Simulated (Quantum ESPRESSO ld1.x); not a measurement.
Neutral protactinium, 91 electrons, occupied as [Rn] 5f2 6d1 7s2. Calculated with ld1.x of Quantum ESPRESSO 7.5: Dirac Kohn-Sham, HCTH/120, spin-unpolarised, spherical densities, point nucleus; open shells fill j = l - 1/2 first.

Unscreened Slater integrals over Kohn-Sham orbitals (cm^-1). Large and small components are both included. Empty in this configuration: 6d5/2.

| integral | value |
|---|---|
| F0(6d3/2,6d3/2) | 61757 |
| F2(6d3/2,6d3/2) | 31245 |
| F0(6d3/2,5f5/2) | 77174 |
| F2(6d3/2,5f5/2) | 26244 |
| G1(6d3/2,5f5/2) | 19294 |
| G3(6d3/2,5f5/2) | 13226 |
| F0(6d3/2,7s1/2) | 52381 |
| G2(6d3/2,7s1/2) | 20194 |
| F0(6d3/2,6p3/2) | 74741 |
| F2(6d3/2,6p3/2) | 33802 |
| G1(6d3/2,6p3/2) | 37016 |
| G3(6d3/2,6p3/2) | 22890 |
| F0(6d3/2,6d5/2) | 59610 |
| F2(6d3/2,6d5/2) | 29971 |
| G2(6d3/2,6d5/2) | 29897 |
| G4(6d3/2,6d5/2) | 19402 |
| F0(5f5/2,5f5/2) | 129760 |
| F2(5f5/2,5f5/2) | 62418 |
| F4(5f5/2,5f5/2) | 40024 |
| F0(5f5/2,7s1/2) | 59618 |
| G3(5f5/2,7s1/2) | 4644.9 |
| F0(5f5/2,6p3/2) | 111200 |
| F2(5f5/2,6p3/2) | 50802 |
| G2(5f5/2,6p3/2) | 36815 |
| G4(5f5/2,6p3/2) | 26513 |
| F0(5f5/2,6d5/2) | 73030 |
| F2(5f5/2,6d5/2) | 23548 |
| F4(5f5/2,6d5/2) | 12664 |
| G1(5f5/2,6d5/2) | 16470 |
| G3(5f5/2,6d5/2) | 11374 |
| G5(5f5/2,6d5/2) | 8306.3 |
| F0(7s1/2,7s1/2) | 47433 |
| F0(7s1/2,6p3/2) | 58439 |
| G1(7s1/2,6p3/2) | 6350.8 |
| F0(7s1/2,6d5/2) | 51171 |
| G2(7s1/2,6d5/2) | 21211 |
| F0(6p3/2,6p3/2) | 102310 |
| F2(6p3/2,6p3/2) | 55779 |
| F0(6p3/2,6d5/2) | 71020 |
| F2(6p3/2,6d5/2) | 30680 |
| G1(6p3/2,6d5/2) | 31915 |
| G3(6p3/2,6d5/2) | 19771 |
| F0(6d5/2,6d5/2) | 57668 |
| F2(6d5/2,6d5/2) | 28958 |
| F4(6d5/2,6d5/2) | 18750 |

Timing: the run behind this took 1 s of wall time on one thread (processor not recorded).
